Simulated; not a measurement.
CHNSi, SMILES `[C-]#[N+][SiH]` (charge 0, multiplicity 3).

Cartesian coordinates (Å):
```xyz
4

C      1.7743    -0.7802    -0.1241
N      0.7602    -0.1818    -0.1900
Si    -0.6252     0.8153    -0.3327
H     -1.9094     0.1467    -0.0001
```
Charge 0, spin multiplicity 3.

### Question
Give the CASSCF energy (for this triplet the same as the ROHF energy) and the corrected energy for frozen-core SC-NEVPT2@CASSCF(2e,2o)/cc-pVTZ // PBE0-D3(BJ)/def2-TZVP.

### Answer

```yaml
CASSCF energy: -381.7927 Ha
corrected_energy: -382.1871 Ha
```
